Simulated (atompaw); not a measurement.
Plane-wave convergence, PAW (atompaw) potential for Pa

atompaw 4.2.0.5 input, output lines left out:

```
Pa 91
GGA-PBE scalarrelativistic loggrid 2001 logderivrange -5 5 251
7 7 6 5 0 0
7 0 1
7 1 1
6 2 1
5 3 2
0 0 0
c
c
c
c
c
v
v
c
c
c
c
v
v
c
c
c
v
c
v
3
3.00 3.00 2.15 1.70
n
n
y
0.4
n
y
3.3
n
custom polynom2 7 10 vanderbiltortho gaussian
4 0 ultrasoft
2.75
2.00
2.60
2.80
3.00
3.00
2.20
3.00
```

The pseudo-atom Hamiltonian at the reference potential is diagonalised in spherical Bessel functions j_l(qr) that vanish at 20 bohr, with q² up to the cutoff. All-electron valence levels (Ry): 6s -3.4569, 7s -0.3657, 6p -1.7451, 7p -0.1316, 6d -0.2493, 5f -0.2691.

How do the lowest levels (Ry) of each channel move with the cutoff, and are there ghosts?

```json
{"cutoff (Ry)": "8", "s #1": "-3.4501", "s #2": "-0.3657", "s #3": "-0.0298", "p #1": "-1.6878", "p #2": "-0.1282", "p #3": "0.0245", "d #1": "-0.2365", "f #1": "0.0699", "Σ f·Δε (mRy)": "1051.3"}
{"cutoff (Ry)": "12", "s #1": "-3.4529", "s #2": "-0.3662", "s #3": "-0.0553", "p #1": "-1.7343", "p #2": "-0.1310", "p #3": "0.0237", "d #1": "-0.2472", "f #1": "-0.0909", "Σ f·Δε (mRy)": "432.5"}
{"cutoff (Ry)": "15", "s #1": "-3.4540", "s #2": "-0.9999", "s #3": "-0.3655", "p #1": "-1.7387", "p #2": "-0.1310", "p #3": "0.0237", "d #1": "-0.2475", "f #1": "-0.2286", "Σ f·Δε (mRy)": "127.5"}
{"cutoff (Ry)": "21", "s #1": "-3.4559", "s #2": "-1.7911", "s #3": "-0.3656", "p #1": "-1.7411", "p #2": "-0.1314", "p #3": "0.0236", "d #1": "-0.2487", "f #1": "-0.2664", "Σ f·Δε (mRy)": "31.8"}
{"cutoff (Ry)": "30", "s #1": "-3.4566", "s #2": "-1.8623", "s #3": "-0.3656", "p #1": "-1.7437", "p #2": "-0.1315", "p #3": "0.0236", "d #1": "-0.2490", "f #1": "-0.2686", "Σ f·Δε (mRy)": "10.5"}
{"cutoff (Ry)": "40", "s #1": "-3.4567", "s #2": "-1.8740", "s #3": "-0.3656", "p #1": "-1.7446", "p #2": "-0.1315", "p #3": "0.0236", "d #1": "-0.2492", "f #1": "-0.2688", "Σ f·Δε (mRy)": "3.9"}
{"cutoff (Ry)": "45", "s #1": "-3.4568", "s #2": "-1.8758", "s #3": "-0.3656", "p #1": "-1.7447", "p #2": "-0.1315", "p #3": "0.0236", "d #1": "-0.2492", "f #1": "-0.2688", "Σ f·Δε (mRy)": "3.3"}
{"cutoff (Ry)": "55", "s #1": "-3.4568", "s #2": "-1.8765", "s #3": "-0.3656", "p #1": "-1.7449", "p #2": "-0.1315", "p #3": "0.0235", "d #1": "-0.2493", "f #1": "-0.2688", "Σ f·Δε (mRy)": "2.0"}
{"cutoff (Ry)": "70", "s #1": "-3.4569", "s #2": "-1.8765", "s #3": "-0.3656", "p #1": "-1.7450", "p #2": "-0.1316", "p #3": "0.0235", "d #1": "-0.2493", "f #1": "-0.2689", "Σ f·Δε (mRy)": "1.1"}
{"cutoff (Ry)": "80", "s #1": "-3.4569", "s #2": "-1.8766", "s #3": "-0.3656", "p #1": "-1.7450", "p #2": "-0.1316", "p #3": "0.0235", "d #1": "-0.2493", "f #1": "-0.2690", "Σ f·Δε (mRy)": "0.6"}
{"cutoff (Ry)": "100", "s #1": "-3.4569", "s #2": "-1.8766", "s #3": "-0.3656", "p #1": "-1.7450", "p #2": "-0.1316", "p #3": "0.0235", "d #1": "-0.2493", "f #1": "-0.2690", "Σ f·Δε (mRy)": "0.4"}
{"cutoff (Ry)": "400", "s #1": "-3.4569", "s #2": "-1.8766", "s #3": "-0.3656", "p #1": "-1.7451", "p #2": "-0.1316", "p #3": "0.0235", "d #1": "-0.2493", "f #1": "-0.2691", "Σ f·Δε (mRy)": "0.0"}
```

Result: ghost state, extra bound levels that the all-electron valence spectrum of the same l lacks: s at -25.5 eV (a true bound ghost makes a file unfit for plane-wave use); 10 mRy is reached at 35 Ry and 1 mRy at 80 Ry.

Timing: the atompaw run behind this took 22 s on one thread (processor not recorded).
